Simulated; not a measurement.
Reactions of `C[CH2][In]([F])[SH]`.

Gas-phase electronic energies from the program, PBE0-D4/def2-TZVP geometries. CCSD(T)/CBS is the MP2 limit (def2-TZVPP, def2-QZVPP) plus CCSD(T) − MP2 in def2-TZVPP, frozen cores. This one scheme is used for every species, atoms too. DFT in def2-TZVPP. Open shells (•) are unrestricted, without spin–orbit coupling. Spin–orbit coupling would lower the free atoms: a little for C, F, S; strongly for In. Elements past krypton have def2 core potentials. For In, Sn outer-core shells are correlated without core-valence functions, so the limit isn't a true one: a few kJ/mol of doubt a bond, and 10 to 20 or more in all where bonds break to atoms. One conformer a species, not always the lowest.

```tsv
reaction	HF/CBS(def2) (eV)	ωB97M-V (eV)	r2SCAN-D4 (eV)	CCSD(T)/CBS(def2) (eV)
`C[CH2][In]([F])[SH]` + `COCO` → `C[O][In]([F])[SH]` + `CCCO`	-0.40	-0.30	-0.31	-0.36
`C[CH2][In]([F])[SH]` + `[OH][Sn][F]` → `[OH][In]([F])[SH]` + `C[CH2][Sn][F]`	0.66	0.73	0.78	0.75
`C[CH2][In]([F])[SH]` + H₂ → `C[CH2][InH][F]` + H₂S	0.60	0.71	0.79	0.79
`C[CH2][In]([F])[SH]` + H–F → `[F][In]([F])[SH]` + `CC`	-0.97	-0.70	-0.73	-0.60
`C[CH2][In]([F])[SH]` + `C=C(C)O` → `C[CH2][In]([OH])[SH]` + `C=C(C)F`	0.57	0.51	0.53	0.49
`C[CH2][In]([F])[SH]` → `[F][InH][SH]` + `C=C`	0.91	1.28	1.35	1.34
`C[CH2][In]([F])[SH]` → 2 C• + F• + 6 H• + In• + S•	28.75	39.36	39.38	39.43
`C[CH2][In]([F])[SH]` + CH₃OH → `C[O][In]([F])[SH]` + `CC`	-0.47	-0.33	-0.38	-0.34
`C[CH2][In]([F])[SH]` + H₂O → `C[CH2][In]([OH])[SH]` + H–F	0.54	0.43	0.44	0.37
`C[CH2][In]([F])[SH]` + H₂S → `[F][In]([SH])[SH]` + `CC`	-1.26	-1.09	-1.12	-1.05
```

Largest T1 diagnostic: 0.018, for `[OH][Sn][F]`.

Wall-clock times of runs on species here (2 to 12 atoms): PBE0-D4/def2-TZVPP single point (21 runs), 0.05 to 7 s each on 2 to 4 threads, plus one NVIDIA H100 GPU for one of the runs; PBE0-D4/def2-TZVP vibrational analysis (18 runs), 0.15 s to 6.2 min each on 2 to 4 threads. They ran on various AMD EPYC, Arm Neoverse and Intel Xeon processors (where recorded). Some hosts and some GPUs were shared, so the times are rough. The program was a development build.
